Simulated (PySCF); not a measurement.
Si(Me)(SH)3 (CH₆S₃Si), SMILES S[Si](C)(S)S. Atoms are numbered in the order given.

```xyz
11

C     -2.1362    -0.1327    -0.0470
Si    -0.2735    -0.0223    -0.0063
S      0.4262    -1.7307    -1.1031
S      0.5249     1.7188    -0.9820
S      0.4621     0.0986     2.0169
H     -2.5830     0.7369     0.4595
H     -2.4919    -0.1499    -1.0895
H     -2.4891    -1.0477     0.4562
H      1.7331    -1.4809    -0.8619
H      0.1920     2.5649     0.0214
H     -0.3258    -0.9022     2.4755
```

Coordinates come from a r2SCAN-D4/def2-SVP optimisation. The values are those of a single conformer.

Method: PBE/def2-TZVP (PySCF).

ESP charges are fitted to the potential on shells at 1.4 to 2.0 van der Waals radii. Atomic charges (e):

```json
[
 {"atom": "C1", "meta-Löwdin": "-0.61", "ESP fit": "-0.70", "IAO": "-0.74"},
 {"atom": "Si2", "meta-Löwdin": "0.73", "ESP fit": "0.33", "IAO": "0.82"},
 {"atom": "S3", "meta-Löwdin": "-0.30", "ESP fit": "-0.25", "IAO": "-0.31"},
 {"atom": "S4", "meta-Löwdin": "-0.30", "ESP fit": "-0.28", "IAO": "-0.31"},
 {"atom": "S5", "meta-Löwdin": "-0.30", "ESP fit": "-0.32", "IAO": "-0.31"},
 {"atom": "H6", "meta-Löwdin": "0.14", "ESP fit": "0.18", "IAO": "0.17"},
 {"atom": "H7", "meta-Löwdin": "0.15", "ESP fit": "0.23", "IAO": "0.17"},
 {"atom": "H8", "meta-Löwdin": "0.14", "ESP fit": "0.22", "IAO": "0.17"},
 {"atom": "H9", "meta-Löwdin": "0.12", "ESP fit": "0.18", "IAO": "0.12"},
 {"atom": "H10", "meta-Löwdin": "0.12", "ESP fit": "0.21", "IAO": "0.11"},
 {"atom": "H11", "meta-Löwdin": "0.11", "ESP fit": "0.19", "IAO": "0.11"}
]
```

Give the Mayer and Wiberg (Löwdin basis) orders of the bonds. (The exact figures need the calculation; the answer reports its results.)


```
bond    Mayer  Wiberg
------  -----  ------
C1–Si2   0.98    1.24
Si2–S3   1.17    1.62
Si2–S4   1.17    1.61
Si2–S5   1.16    1.60
C1–H6    0.94    0.89
C1–H7    0.93    0.89
C1–H8    0.93    0.89
S3–H9    0.94    1.01
S4–H10   0.93    1.01
S5–H11   0.93    1.01
```
